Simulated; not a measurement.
Fl, 114 electrons, occupied as [Rn] 5f14 6d10 7s2 7p2 (a chosen configuration; the ground configuration is not known). All-electron calculation, scalar-relativistic Kohn-Sham, LDA (Slater exchange, Perdew-Wang correlation), spin-polarised, spherical densities, finite nucleus; open shells are filled with parallel spins first (spin-orbit coupling, left out, can overturn this in heavy ions); Fermi nuclear charge, rms radius 6.1 fm (estimated from 0.836 A^(1/3) + 0.57 fm). Program: a radial shooting solver on a logarithmic mesh with Libxc functionals.

Radial electron density D(r) = 4 pi r^2 rho(r):

```
   r/bohr * D(r) (the largest magnitude, 241, reaches the edge; | marks zero)
 0.001371 |                      *
 0.001622 |                         *
 0.001903 |                            *
 0.002233 |                               *
 0.002621 |                                  *
   0.0031 |                                     *
 0.003638 |                                       *
  0.00427 |                                        *
 0.005051 |                                         *
 0.005927 |                                        *
 0.006956 |                                       *
 0.008228 |                                     *
 0.009656 |                                   *
  0.01133 |                                 *
   0.0134 |                                  *
  0.01573 |                                     *
  0.01846 |                                          *
  0.02184 |                                               *
  0.02562 |                                                    *
  0.03007 |                                                      *
  0.03557 |                                                    *
  0.04174 |                                               *
  0.04899 |                                           *
  0.05795 |                                           *
    0.068 |                                               *
   0.0798 |                                                     *
  0.09365 |                                                     *
   0.1108 |                                               *
     0.13 |                                       *
   0.1526 |                                     *
   0.1805 |                                        *
   0.2118 |                                          *
   0.2485 |                                     *
    0.294 |                          *
    0.345 |                  *
   0.4049 |                 *
   0.4789 |                 *
    0.562 |                *
   0.6595 |            *
   0.7802 |        *
   0.9156 |      *
    1.074 |    *
    1.271 |   *
    1.492 |  *
     1.75 | *
     2.07 |*
     2.43 |*
    2.851 *
    3.346 *
    3.958 *
    4.645 *
    5.451 *
    6.448 *
    7.567 *
     8.88 *
     10.5 *
    12.33 *
```

D(r) has 5 maxima, at r = 0.00493, 0.0301, 0.0885, 0.207, 0.475 bohr, and minima at 0.0118, 0.0535, 0.150, 0.392 bohr, inside which lie 1.77, 10.43, 30.25, 62.87 electrons.

Run time: the calculation behind this took 3.8 s on one thread (processor not recorded).
